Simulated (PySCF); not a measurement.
Q: Write Cartesian coordinates for InChI=1S/C6H15AsBF/c1-3-5-8(7)6(9)4-2/h4,6,8H,2-3,5H2,1,7H3/t6-,8-/m1/s1 as optimised with PBE0-D3(BJ)/def2-SVP.

A: 
```
atom  x, y, z in Å
C1    -4.1280   -0.8279   -0.8580
C2    -3.2682    0.1909   -0.8948
C3    -1.8646    0.1081   -1.3857
F4    -1.6602    1.1517   -2.3241
B5    -0.6980    0.2049   -0.2602
As6   -0.6280    2.2950    0.1141
C7     0.7705   -0.2121   -0.7724
C8     1.9375    0.0774    0.1660
C9     3.2772   -0.4508   -0.3244
H10   -3.8583   -1.8144   -1.2492
H11   -5.1253   -0.7226   -0.4232
H12   -3.5821    1.1653   -0.4972
H13   -1.7306   -0.8406   -1.9369
H14   -1.0134   -0.2273    0.8413
H15   -0.0232    2.7741    1.4110
H16   -1.9209    3.0680    0.1728
H17    0.1359    3.1724   -0.8435
H18    0.7204   -1.3048   -0.9449
H19    0.9770    0.2240   -1.7680
H20    2.0296    1.1702    0.3270
H21    1.7156   -0.3422    1.1633
H22    4.0961   -0.2127    0.3725
H23    3.5377   -0.0232   -1.3062
H24    3.2486   -1.5459   -0.4437
```

Orientation and origin are arbitrary. Atoms count from 1 in this order. As6 (arsenic bonded to B and 3 H) is distorted tetrahedral (angles from 98.5° to 118.9°). B5 (four-coordinate boron) is distorted tetrahedral (angles from 101.4° to 115.4°). Of the pairs four or more bonds apart, As6···H20 is among the closest relative to their van der Waals radii: 2.89 Å, 95 % of the sum of Bondi's values. The C–C distances run from 1.334 Å (C1=C2, drawn double) to 1.525 Å (C7–C8, drawn single), a spread of 0.191 Å.

Bonds between heavy atoms (Å): C1=C2 1.334, C2–C3 1.489, C3–F4 1.418, C3–B5 1.624, B5–As6 2.124, B5–C7 1.610, C7–C8 1.525, C8–C9 1.521.

Theory: PBE0-D3(BJ)/def2-SVP geometry optimisation, gas phase (PySCF 2.14.0).

Point group: C1 (no symmetry element, even within 0.4 Å). Not checked by PBE0-D3(BJ)/def2-SVP frequencies. The numbers are those of one conformer (C1–C2–C3–F4 129°, C2–C3–B5–As6 -79°, C3–B5–C7–C8 170°, B5–C7–C8–C9 175°).

The run took about 13 min of CPU time (one thread, shared machine). That covers the optimisation of the geometry.
